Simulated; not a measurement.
`[SH][Al]1[CH2][SiH2]1`. Charge 0, multiplicity 1.

Cartesian coordinates in Å:
```
S -1.158 0.951 2.778
Al -0.304 0.231 0.914
C -0.392 0.574 -0.997
Si 0.840 -0.899 -0.760
H -0.409 0.123 3.528
H -1.243 0.426 -1.662
H 0.130 1.494 -1.283
H 0.307 -2.195 -1.261
H 2.229 -0.706 -1.257
```

Task: List the harmonic frequencies (cm⁻¹, unscaled) at PBE0-D4/def2-TZVP. (An estimate is asked.)

Result: Computed: 92, 111, 122, 295, 324, 390, 474, 574, 582, 633, 675, 764, 848, 856, 920, 1340, 2197, 2215, 2705, 3059, 3147.

Task: Is this a minimum?

Result: Yes, all 21 modes are real.

Task: Give the ideal-gas thermochemistry at 298.15 K and 1 bar (rigid rotor, harmonic oscillator; point group C1, symmetry number 1).

Result: Zero-point energy 133.5 kJ/mol; H(298) − E = 155.1 kJ/mol; entropy 350.3 J/(mol·K), of which translation 166.8, rotation 113.1, vibration 70.4; G(298) − E = 50.6 kJ/mol. Modes under 100 cm⁻¹ are hindered rotations or soft bends, so the harmonic entropy is rough.

Task: And at 400, 500, 600, 800 and 1000 K?

Result: 
| T (K) | H − E (kJ/mol) | S (J/mol/K) | G − E (kJ/mol) |
| --- | --- | --- | --- |
| 400 | 167.2 | 385.2 | 13.1 |
| 500 | 180.6 | 414.9 | -26.9 |
| 600 | 194.9 | 441.1 | -69.7 |
| 800 | 226.0 | 485.6 | -162.5 |
| 1000 | 259.3 | 522.8 | -263.5 |

Wall times of runs on this molecule (9 atoms): PBE0-D4/def2-TZVP relaxation, 50 s; PBE0-D4/def2-TZVP vibrational analysis, 2.2 min. They ran on 2 threads of AMD EPYC 7B13. The hosts were shared, so the times are rough. The program was a development build.
